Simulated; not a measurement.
Problem. Species: the polonium ion Po+. Configuration: [Hg] 6p3. Calculated with a radial shooting solver on a logarithmic mesh with Libxc functionals: Dirac Kohn-Sham, PBEsol, spin-unpolarised, spherical densities, point nucleus; open shells are shared between the two j in proportion to 2j + 1.

Spin-orbit splittings of the eigenvalues, e(l+1/2) - e(l-1/2), with zeta = 2 splitting/(2l+1) and mean radii in bohr:

shell  occ.  splitting (eV)  zeta (eV)  <r> j=l-1/2  <r> j=l+1/2
2p        6            2456       1637      0.05292      0.06209
3p        6           551.7      367.8       0.1587       0.1754
3d       10               ?          ?       0.1521       0.1572
4p        6           137.0      91.31       0.3705       0.4054
4d       10           25.55      10.22       0.4080       0.4191
4f       14           5.978      1.708       0.4262       0.4322
5p        6           27.23      18.16       0.8591       0.9469
5d       10           3.457      1.383        1.151        1.191
6p        3           2.837      1.891        2.403        2.708

Estimate the 3d splitting.

Solution. 116.5 eV (zeta = 46.60 eV).

The run behind this took 0.19 s of wall time on one thread (processor not recorded).
